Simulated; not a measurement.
Species: the neptunium ion Np90+. Configuration: [He] 2s1. Calculated with a radial shooting solver on a logarithmic mesh with Libxc functionals: non-relativistic Kohn-Sham, TPSS, spin-polarised, spherical densities, point nucleus; open shells are filled with parallel spins first (spin-orbit coupling, left out, can overturn this in heavy ions); meta-GGA in the generalised Kohn-Sham scheme; relativity is left out, which matters for an element this heavy.

Normalised radial functions P(r) = r R(r), r in bohr:

| r | 1s up | 1s down | 2s up |
|---|---|---|---|
| 0.001046 | 1.6956 | 1.6953 | 0.5915 |
| 0.001151 | 1.8482 | 1.8479 | 0.6446 |
| 0.001267 | 2.0126 | 2.0123 | 0.7017 |
| 0.001395 | 2.1893 | 2.1889 | 0.7630 |
| 0.001535 | 2.3786 | 2.3782 | 0.8286 |
| 0.00169 | 2.5809 | 2.5805 | 0.8986 |
| 0.00186 | 2.7963 | 2.7959 | 0.9729 |
| 0.002048 | 3.0249 | 3.0244 | 1.0515 |
| 0.002254 | 3.2664 | 3.2659 | 1.1343 |
| 0.002481 | 3.5204 | 3.5199 | 1.2210 |
| 0.002731 | 3.7862 | 3.7856 | 1.3111 |
| 0.003006 | 4.0624 | 4.0618 | 1.4040 |
| 0.003283 | 4.3236 | 4.3229 | 1.4910 |
| 0.003613 | 4.6151 | 4.6145 | 1.5870 |
| 0.003977 | 4.9112 | 4.9105 | 1.6828 |
| 0.004378 | 5.2084 | 5.2077 | 1.7768 |
| 0.004819 | 5.5030 | 5.5023 | 1.8670 |
| 0.005305 | 5.7903 | 5.7896 | 1.9511 |
| 0.005839 | 6.0651 | 6.0643 | 2.0263 |
| 0.006428 | 6.3212 | 6.3205 | 2.0894 |
| 0.007075 | 6.5521 | 6.5514 | 2.1366 |
| 0.007788 | 6.7505 | 6.7498 | 2.1638 |
| 0.008573 | 6.9087 | 6.9081 | 2.1664 |
| 0.009437 | 7.0191 | 7.0186 | 2.1393 |
| 0.01039 | 7.0741 | 7.0736 | 2.0776 |
| 0.01134 | 7.0697 | 7.0693 | 1.9860 |
| 0.01249 | 6.9995 | 6.9993 | 1.8431 |
| 0.01374 | 6.8567 | 6.8566 | 1.6508 |
| 0.01513 | 6.6385 | 6.6386 | 1.4053 |
| 0.01665 | 6.3449 | 6.3452 | 1.1040 |
| 0.01833 | 5.9788 | 5.9792 | 0.7462 |
| 0.02018 | 5.5465 | 5.5471 | 0.3333 |
| 0.02221 | 5.0579 | 5.0585 | -0.1302 |
| 0.02445 | 4.5259 | 4.5265 | -0.6365 |
| 0.02691 | 3.9665 | 3.9671 | -1.1739 |
| 0.02963 | 3.3976 | 3.3982 | -1.7270 |
| 0.03261 | 2.8380 | 2.8385 | -2.2763 |
| 0.0359 | 2.3059 | 2.3062 | -2.7996 |
| 0.0392 | 1.8561 | 1.8563 | -3.2353 |
| 0.04315 | 1.4187 | 1.4188 | -3.6388 |
| 0.0475 | 1.0455 | 1.0453 | -3.9439 |
| 0.05228 | 0.7403 | 0.7397 | -4.1299 |
| 0.05755 | 0.5017 | 0.5007 | -4.1837 |
| 0.06335 | 0.3237 | 0.3228 | -4.1002 |
| 0.06973 | 0.1979 | 0.1972 | -3.8838 |
| 0.07676 | 0.1140 | 0.1135 | -3.5504 |
| 0.08449 | 0.0615 | 0.0612 | -3.1261 |
| 0.093 | 0.0309 | 0.0308 | -2.6448 |
| 0.1024 | 0.0143 | 0.0143 | -2.1438 |
| 0.1127 | 0.0061 | 0.0061 | -1.6594 |
| 0.1231 | 0.0026 | 0.0026 | -1.2557 |
| 0.1355 | 0.0009 | 0.0009 | -0.8795 |
| 0.1491 | 0.0003 | 0.0003 | -0.5806 |
| 0.1641 | 0.0001 | 0.0001 | -0.3593 |
| 0.1807 | 0.0000 | 0.0000 | -0.2072 |
| 0.1989 | 0.0000 | 0.0000 | -0.1105 |
| 0.2189 | 0.0000 | 0.0000 | -0.0542 |

1s up: eigenvalue -115057 eV, 0 radial nodes, <r> = 0.0162 bohr, 90 % of the charge inside 0.0288 bohr. 1s down: eigenvalue -115032 eV, 0 radial nodes, <r> = 0.0162 bohr, 90 % of the charge inside 0.0288 bohr. 2s up: eigenvalue -28288 eV, 1 radial node at r = 0.0216 bohr, <r> = 0.0654 bohr, 90 % of the charge inside 0.0995 bohr.

Cost: the calculation behind this took 0.04 s (wall time) on one thread (processor not recorded).
